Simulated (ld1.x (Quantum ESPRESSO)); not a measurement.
# Building the ultrasoft potential for Pb (PBE, scalar-relativistic).

```
Element                 : lead
Generator               : ld1.x (Quantum ESPRESSO) 7.5
Type                    : ultrasoft
Functional              : PBE
Relativity              : scalar-relativistic
Frozen core             : [Xe] 4f14 5d10
Valence charge          : 4
Reference configuration : 6s2 6p1 (charge +1)
Partial waves           : 6s (bound): rcut 1.95, rcutus 2.10 bohr; 6s channel at -0.75 Ry: rcut 1.95, rcutus 2.10 bohr; 6p (bound): rcut 1.80, rcutus 2.10 bohr; 6p channel at -0.35 Ry: rcut 1.80, rcutus 2.10 bohr
Local potential         : all-electron potential smoothed inside 1.95 bohr (lloc = -1)
Core correction         : Bessel-smoothed model core, default radius (core density twice the valence density)
Augmentation charge     : PSQ, inside the norm-conserving radii
```

All-electron outer shells of the reference configuration (PBE, scalar-relativistic, ld1.x):

```json
{"shell": "6s", "level (eV)": "-19.23", "outermost node (bohr)": "1.01", "outermost maximum (bohr)": "1.95"}
{"shell": "6p", "level (eV)": "-9.86", "outermost node (bohr)": "1.18", "outermost maximum (bohr)": "2.50"}
```

Results:

| Quantity | Value |
| --- | --- |
| Cutoffs needed | 8 Ry and 18 Ry (the cutoffs (Ry, on a coarse ladder) from which the occupation-weighted sum of valence levels, in a spherical-Bessel basis at the reference potential, stays within 10 and 1 mRy of its value at 400 Ry) |
| Ghost test | ghost states, extra bound levels that the all-electron valence spectrum of the same l lacks: p at -25.0 eV, d at -9.8 eV; a true bound ghost makes a file unfit for plane-wave use (spherical-Bessel basis up to 400 Ry, 20 bohr box) |
| Configuration tests | test run stopped at test 5 of 7 (negative rho) |
| Lowest eigenvalue of the overlap operator | 0.36 (s channel) |
| Density cutoff estimated by the generator | 85 Ry |

Generation and tests took about 1.5 s on one core of a shared server CPU.
